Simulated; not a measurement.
Reactions of ClH3OSSi, SMILES `O[SiH](S)Cl`.

Gas-phase electronic energies from the program, PBE0-D4/def2-TZVP geometries. CCSD(T)/CBS adds triple-zeta CCSD(T) − MP2 to the extrapolated MP2 energy (def2 sets, frozen cores). This one scheme is used for every species. Functionals use def2-TZVPP. For Br outer-core shells are correlated without core-valence functions, which leaves a few kJ/mol of doubt a bond. Scalar relativity is left out up to krypton. One conformer a species, not always the lowest.

```csv
reaction,HF/CBS(def2) (kcal/mol),r2SCAN-D4 (kcal/mol),CCSD/CBS(def2) (kcal/mol)
`O[SiH](S)Cl` + `OB[SiH](O)F` → `O[Si@H](Cl)[Si@@H](O)F` + `OBS`,-3.3,-7.1,-4.3
`O[SiH](S)Cl` + `N[SiH](O)F` → `O[Si@H](F)N[Si@H](O)Cl` + H₂S,-5.8,-4.2,-5.1
`O[SiH](S)Cl` + H–F → `O[SiH](F)S` + HCl,-15.4,-11.7,-11.5
`O[SiH](S)Cl` + `O[SiH2]C=S` → `O[SiH2][SiH](O)Cl` + `S=CS`,24.6,19.1,23.7
`O[SiH](S)Cl` + H₂ → `S[SiH2]Cl` + H₂O,18.7,22.2,19.7
`O[SiH](S)Cl` + `C=C=C(O)[SiH2]O` → `O[SiH2][SiH](O)S` + `C=C=C(O)Cl`,50.9,44.9,47.5
`O[SiH](S)Cl` + CH₃SH → `CS[SiH](O)S` + HCl,13.1,9.0,9.6
`O[SiH](S)Cl` + HBr → `O[SiH](Cl)Br` + H₂S,-10.2,-8.1,-9.0
`O[SiH](S)Cl` + SiH₄ → `O[SiH]([SiH3])Cl` + H₂S,18.0,17.1,16.8
`O[SiH](S)Cl` + `C[NH][AlH][NH2]` → `CN[SiH](S)Cl` + `[NH2][AlH][OH]`,-3.0,-3.8,-4.2
```

(1) Give the CCSD(T)/CBS values in the same order. (An estimate is asked.)

Largest T1 diagnostic: 0.018, for `S=CS`.

## Answers

(1) The program gave: -4.8, -5.0, -10.9, 23.1, 20.3, 46.7, 8.8, -8.7, 17.0, -4.3 kcal/mol.

Wall-clock times of runs on species here (2 to 12 atoms): PBE0-D4/def2-TZVPP single point (28 runs), 0.05 to 6.5 s each on 2 to 4 threads, plus one NVIDIA H100 GPU for one of the runs; PBE0-D4/def2-TZVP vibrational analysis (22 runs), 0.15 s to 3.6 min each on 2 to 4 threads. They ran on various AMD EPYC, Arm Neoverse and Intel Xeon processors (where recorded). Some hosts and some GPUs were shared with other jobs. The program was a development build.
